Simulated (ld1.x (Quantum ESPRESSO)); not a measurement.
**Building the TM potential for Ti (Z = 22) (LDA (PZ), scalar-relativistic).**

ld1.x (Quantum ESPRESSO) 7.5 was run on this input:

```
&input
   title='Ti', zed=22., rel=1, dft='PZ', iswitch=3,
   config='[Ar] 3d3 4s1 4p0',
   nld=3, rlderiv=2.65, eminld=-5.0, emaxld=5.0, deld=0.02
 /
 &inputp
   pseudotype=2, tm=.true., lloc=1,
   nlcc=.true., new_core_ps=.true., rcore=1.25,
   file_pseudopw='Ti.UPF', file_wfcaegen='ae.wfc', file_wfcncgen='nc.wfc', file_beta='beta', file_chi='chi'
 /
3
4S  1  0   1.00   0.00  2.45  2.45  0.0
3D  3  2   3.00   0.00  1.45  1.45  0.0
3P  2  1   6.00   0.00  1.45  1.45  0.0
 &test
   configts(1)='3p6 3d3 4s1 4p0'
 /
```

Command:

```bash
ld1.x < Ti.in > Ti.out
```

The program printed (shortened: banner, matrices, multipoles, cross overlaps and the repeated all-electron block are left out):

```
Program LD1 v.7.5
     --------------------------- All-electron run ----------------------------

     Ti
     scalar relativistic calculation

     atomic number is 22.00
     dft =PZ   lsd =0 sic =0 latt =0  beta=0.20 tr2=1.0E-14
     Exchange-correlation= PZ
                           (   1   1   0   0   0   0   0)
     mesh =1177 r(mesh) = 100.37945 a.u. xmin = -7.00 dx = 0.01250
     1 Ry =  13.60569312 eV, c = 137.03599908

     n l     nl                  e(Ry)          e(Ha)          e(eV)
     1 0     1S 1( 2.00)      -356.6783      -178.3391     -4852.8554
     2 0     2S 1( 2.00)       -39.0771       -19.5386      -531.6713
     2 1     2P 1( 6.00)       -32.3567       -16.1784      -440.2356
     3 0     3S 1( 2.00)        -4.3318        -2.1659       -58.9366
     3 1     3P 1( 6.00)        -2.6170        -1.3085       -35.6058
     3 2     3D 1( 3.00)        -0.1536        -0.0768        -2.0892
     4 0     4S 1( 1.00)        -0.2852        -0.1426        -3.8809
     4 1     4P 1( 0.00)        -0.0878        -0.0439        -1.1942

     final scf error:  6.4E-15 reached in  28 iterations

     Etot =   -1703.365379 Ry,    -851.682689 Ha,  -23175.466620 eV

     Ekin =    1716.713953 Ry,     858.356976 Ha,   23357.083222 eV
     Encl =   -4058.308760 Ry,   -2029.154380 Ha,  -55216.103581 eV
     Eh   =     718.564632 Ry,     359.282316 Ha,    9776.569867 eV
     Exc  =     -80.335204 Ry,     -40.167602 Ha,   -1093.016128 eV

     normalization and overlap integrals

     s(1S/1S) =  1.000000  <r> =   0.0697  <r2> =    0.0065  r(max) =   0.0455
     s(2S/2S) =  1.000000  <r> =   0.3258  <r2> =    0.1256  r(max) =   0.2682
     s(2P/2P) =  1.000000  <r> =   0.2903  <r2> =    0.1040  r(max) =   0.2196
     s(3S/3S) =  1.000000  <r> =   1.0151  <r2> =    1.1921  r(max) =   0.8685
     s(3P/3P) =  1.000000  <r> =   1.1001  <r2> =    1.4333  r(max) =   0.9016
     s(3D/3D) =  1.000000  <r> =   1.9353  <r2> =    5.4582  r(max) =   1.0090
     s(4S/4S) =  1.000000  <r> =   3.7017  <r2> =   15.8924  r(max) =   3.0312
     s(4P/4P) =  1.000000  <r> =   5.2864  <r2> =   33.0625  r(max) =   4.1432

     ------------------------ End of All-electron run ------------------------

     --------------------- Generating NC pseudopotential ---------------------

      Generating local pot.: lloc=1, matching radius rcloc =   1.4500

      Computing core charge for nlcc:

       r > 1.26 : true rho core
      Core charge pseudized with two Bessel functions
      Integrated core pseudo-charge :   2.78

      Wfc   4S  rcut= 2.420  Using Troullier-Martins method

      Wfc   3D  rcut= 1.468  Using Troullier-Martins method

     ------------------- End of pseudopotential generation -------------------

     Computing logarithmic derivative in   2.65841
     Computing logarithmic derivative in   2.65841
     Computing the partial wave expansion
     R is outside the sphere for l=    0 j= 0.00
       no projector for channel:   1
     R is outside the sphere for l=    2 j= 0.00

     ---------------------- Testing the pseudopotential ----------------------

     Ti
     scalar relativistic calculation

     atomic number is 22.00   valence charge is 10.00
     dft =PZ   lsd =0 sic =0 latt =0  beta=0.20 tr2=1.0E-14
     mesh =1177 r(mesh) = 100.37945 xmin = -7.00 dx = 0.01250

     n l     nl             e AE (Ry)        e PS (Ry)    De AE-PS (Ry)
     2 1     3P   1( 6.00)       -2.61697       -2.61699        0.00001
     3 2     3D   1( 3.00)       -0.15355       -0.15355       -0.00000
     1 0     4S   1( 1.00)       -0.28524       -0.28524       -0.00000
     3 1     4P   1( 0.00)       -0.08777       -0.08843        0.00065

     eps = 1.5E-15  iter = 16

     Etot =   -1703.365379 Ry,    -851.682689 Ha,  -23175.466620 eV
     Etotps =   -79.278615 Ry,     -39.639307 Ha,   -1078.640503 eV

     Ekin =      45.146121 Ry,      22.573060 Ha,     614.244263 eV
     Encl =    -167.115793 Ry,     -83.557897 Ha,   -2273.726200 eV
     Ehrt =      62.074532 Ry,      31.037266 Ha,     844.567032 eV
     Ecxc =     -15.809973 Ry,      -7.904986 Ha,    -215.105639 eV
     (Ecc =      -3.038839 Ry,      -1.519420 Ha,     -41.345517 eV)
     Epseu=      -3.573501 Ry,      -1.786750 Ha,     -48.619958 eV

     ---------------------- End of pseudopotential test ----------------------
```

Note: ghost state, extra bound levels that the all-electron valence spectrum of the same l lacks: s at -53.3 eV. A true bound ghost makes a file unfit for plane-wave use.

Generation and configuration tests took about 1.9 s on one core of a shared server CPU.

Transferability test of the new file with ld1.x, input:

```
&input
   title='Ti', zed=22., rel=1, dft='PZ', iswitch=2,
   config='[Ar] 3d3 4s1 4p0'
 /
 &test
   file_pseudo='Ti.UPF', nconf=10,
   configts(1)='3p6 3d3 4s1 4p0',
   configts(2)='3p6 3d2 4s2 4p0',
   configts(3)='3p6 3d2 4s1 4p0',
   configts(4)='3p6 3d2 4s0 4p0',
   configts(5)='3p6 3d0 4s0 4p0',
   configts(6)='3p6 3d2 4s1 4p1',
   configts(7)='3p6 3d1 4s2 4p0',
   configts(8)='3p6 3d2.5 4s1.5 4p0',
   configts(9)='3p6 3d3 4s1 4p0', lsdts(9)=1,
   configts(10)='3p6 3d2 4s2 4p0', lsdts(10)=1
 /
```

```bash
ld1.x < Ti.test.in > Ti.test.out
```

Pseudopotential blocks of its output, shortened (energy terms left out; the distinct warnings before each block abridged to one line each):

```
     ---------------------- Testing the pseudopotential ----------------------

     n l     nl             e AE (Ry)        e PS (Ry)    De AE-PS (Ry)
     2 1     3P   1( 6.00)       -2.61697       -2.61699        0.00001
     3 2     3D   1( 3.00)       -0.15355       -0.15355       -0.00000
     1 0     4S   1( 1.00)       -0.28524       -0.28524       -0.00000
     3 1     4P   1( 0.00)       -0.08777       -0.08843        0.00065

     eps = 1.7E-15  iter = 16

     Etot =   -1703.365379 Ry,    -851.682689 Ha,  -23175.466620 eV
     Etotps =   -79.278615 Ry,     -39.639307 Ha,   -1078.640502 eV

     ---------------------- End of pseudopotential test ----------------------

          ---------------------- Testing the pseudopotential ----------------------

     n l     nl             e AE (Ry)        e PS (Ry)    De AE-PS (Ry)
     2 1     3P   1( 6.00)       -2.85064       -2.86261        0.01197  !
     3 2     3D   1( 2.00)       -0.32801       -0.33424        0.00622  !
     1 0     4S   1( 2.00)       -0.33810       -0.33610       -0.00200
     3 1     4P   1( 0.00)       -0.11313       -0.11490        0.00177

     eps = 1.1E-16  iter = 16

     Etot =   -1703.443259 Ry,    -851.721630 Ha,  -23176.526240 eV
     Etotps =   -79.353303 Ry,     -39.676652 Ha,   -1079.656695 eV
     dEtot_ae =      -0.077881 Ry
     dEtot_ps =      -0.074689 Ry,   Delta E=      -0.003192 Ry

     ---------------------- End of pseudopotential test ----------------------

          ---------------------- Testing the pseudopotential ----------------------

     n l     nl             e AE (Ry)        e PS (Ry)    De AE-PS (Ry)
     2 1     3P   1( 6.00)       -3.39212       -3.39814        0.00602  !
     3 2     3D   1( 2.00)       -0.85556       -0.85834        0.00277
     1 0     4S   1( 1.00)       -0.77914       -0.77674       -0.00240
     3 1     4P   1( 0.00)       -0.49809       -0.50027        0.00218

     eps = 6.0E-15  iter = 15

     Etot =   -1702.889395 Ry,    -851.444697 Ha,  -23168.990524 eV
     Etotps =   -78.801696 Ry,     -39.400848 Ha,   -1072.151694 eV
     dEtot_ae =       0.475984 Ry
     dEtot_ps =       0.476919 Ry,   Delta E=      -0.000934 Ry

     ---------------------- End of pseudopotential test ----------------------

          ---------------------- Testing the pseudopotential ----------------------

     n l     nl             e AE (Ry)        e PS (Ry)    De AE-PS (Ry)
     2 1     3P   1( 6.00)       -4.02502       -4.02369       -0.00133
     3 2     3D   1( 2.00)       -1.46451       -1.46335       -0.00115
     1 0     4S   1( 0.00)       -1.24472       -1.24473        0.00001
     3 1     4P   1( 0.00)       -0.90742       -0.91142        0.00400

     eps = 3.7E-16  iter = 14

     Etot =   -1701.875119 Ry,    -850.937560 Ha,  -23155.190608 eV
     Etotps =   -77.789050 Ry,     -38.894525 Ha,   -1058.373938 eV
     dEtot_ae =       1.490259 Ry
     dEtot_ps =       1.489565 Ry,   Delta E=       0.000694 Ry

     ---------------------- End of pseudopotential test ----------------------

          Warning: n=1, l=0 expected 0 nodes, found 1
     ---------------------- Testing the pseudopotential ----------------------

     n l     nl             e AE (Ry)        e PS (Ry)    De AE-PS (Ry)
     2 1     3P   1( 6.00)       -6.57151       -6.59328        0.02177  !
     3 2     3D   1( 0.00)       -3.86064       -3.86610        0.00545  !
     1 0     4S   1( 0.00)       -2.71980       -2.71980        0.00000
     3 1     4P   1( 0.00)       -2.23967       -2.26383        0.02416  !

     eps = 5.5E-15  iter = 20

     Etot =   -1696.676934 Ry,    -848.338467 Ha,  -23084.465691 eV
     Etotps =   -72.585695 Ry,     -36.292847 Ha,    -987.578686 eV
     dEtot_ae =       6.688445 Ry
     dEtot_ps =       6.692920 Ry,   Delta E=      -0.004475 Ry

     ---------------------- End of pseudopotential test ----------------------

          ---------------------- Testing the pseudopotential ----------------------

     n l     nl             e AE (Ry)        e PS (Ry)    De AE-PS (Ry)
     2 1     3P   1( 6.00)       -2.94890       -2.95241        0.00352
     3 2     3D   1( 2.00)       -0.41869       -0.41946        0.00077
     1 0     4S   1( 1.00)       -0.39535       -0.39245       -0.00290
     3 1     4P   1( 1.00)       -0.15882       -0.15960        0.00079

     eps = 5.3E-15  iter = 16

     Etot =   -1703.212747 Ry,    -851.606373 Ha,  -23173.389953 eV
     Etotps =   -79.126512 Ry,     -39.563256 Ha,   -1076.571041 eV
     dEtot_ae =       0.152632 Ry
     dEtot_ps =       0.152103 Ry,   Delta E=       0.000530 Ry

     ---------------------- End of pseudopotential test ----------------------

          ---------------------- Testing the pseudopotential ----------------------

     n l     nl             e AE (Ry)        e PS (Ry)    De AE-PS (Ry)
     2 1     3P   1( 6.00)       -3.78673       -3.81575        0.02902  !
     3 2     3D   1( 1.00)       -1.18523       -1.20215        0.01693  !
     1 0     4S   1( 2.00)       -0.89045       -0.88320       -0.00725  !
     3 1     4P   1( 0.00)       -0.57725       -0.58273        0.00548  !

     eps = 8.3E-15  iter = 14

     Etot =   -1702.709760 Ry,    -851.354880 Ha,  -23166.546472 eV
     Etotps =   -78.608402 Ry,     -39.304201 Ha,   -1069.521800 eV
     dEtot_ae =       0.655619 Ry
     dEtot_ps =       0.670212 Ry,   Delta E=      -0.014593 Ry

     ---------------------- End of pseudopotential test ----------------------

          ---------------------- Testing the pseudopotential ----------------------

     n l     nl             e AE (Ry)        e PS (Ry)    De AE-PS (Ry)
     2 1     3P   1( 6.00)       -2.71730       -2.72159        0.00428
     3 2     3D   1( 2.50)       -0.22624       -0.22804        0.00180
     1 0     4S   1( 1.50)       -0.30777       -0.30670       -0.00107
     3 1     4P   1( 0.00)       -0.09798       -0.09891        0.00092

     eps = 6.3E-15  iter = 15

     Etot =   -1703.419478 Ry,    -851.709739 Ha,  -23176.202673 eV
     Etotps =   -79.332122 Ry,     -39.666061 Ha,   -1079.368513 eV
     dEtot_ae =      -0.054099 Ry
     dEtot_ps =      -0.053508 Ry,   Delta E=      -0.000591 Ry

     ---------------------- End of pseudopotential test ----------------------

          ---------------------- Testing the pseudopotential ----------------------

     n l     nl             e AE (Ry)        e PS (Ry)    De AE-PS (Ry)
     2 1     3P   1( 3.00)       -2.64884       -2.65087        0.00204
     3 2     3D   1( 3.00)       -0.18785       -0.18828        0.00043
     1 0     4S   1( 1.00)       -0.31419       -0.31376       -0.00044
     3 1     4P   1( 0.00)       -0.10389       -0.10440        0.00051
     2 1     3P   2( 3.00)       -2.49870       -2.48987       -0.00883  !
     3 2     3D   2( 0.00)       -0.03731       -0.03274       -0.00457
     1 0     4S   2( 0.00)       -0.18354       -0.18320       -0.00034
     3 1     4P   2( 0.00)       -0.02609       -0.02621        0.00011

     eps = 6.5E-15  iter = 15

     Etot =   -1703.499922 Ry,    -851.749961 Ha,  -23177.297176 eV
     Etotps =   -79.417183 Ry,     -39.708591 Ha,   -1080.525814 eV
     dEtot_ae =      -0.134543 Ry
     dEtot_ps =      -0.138568 Ry,   Delta E=       0.004024 Ry

     ---------------------- End of pseudopotential test ----------------------

          ---------------------- Testing the pseudopotential ----------------------

     n l     nl             e AE (Ry)        e PS (Ry)    De AE-PS (Ry)
     2 1     3P   1( 3.00)       -2.89215       -2.90715        0.01500  !
     3 2     3D   1( 2.00)       -0.36504       -0.37281        0.00777  !
     1 0     4S   1( 1.00)       -0.35225       -0.34994       -0.00231
     3 1     4P   1( 0.00)       -0.11993       -0.12174        0.00181
     2 1     3P   2( 3.00)       -2.77717       -2.78143        0.00426
     3 2     3D   2( 0.00)       -0.26671       -0.26844        0.00174
     1 0     4S   2( 1.00)       -0.31811       -0.31645       -0.00166
     3 1     4P   2( 0.00)       -0.10441       -0.10586        0.00144

     eps = 8.9E-15  iter = 16

     Etot =   -1703.492534 Ry,    -851.746267 Ha,  -23177.196651 eV
     Etotps =   -79.405666 Ry,     -39.702833 Ha,   -1080.369122 eV
     dEtot_ae =      -0.127155 Ry
     dEtot_ps =      -0.127051 Ry,   Delta E=      -0.000104 Ry

     ---------------------- End of pseudopotential test ----------------------
```
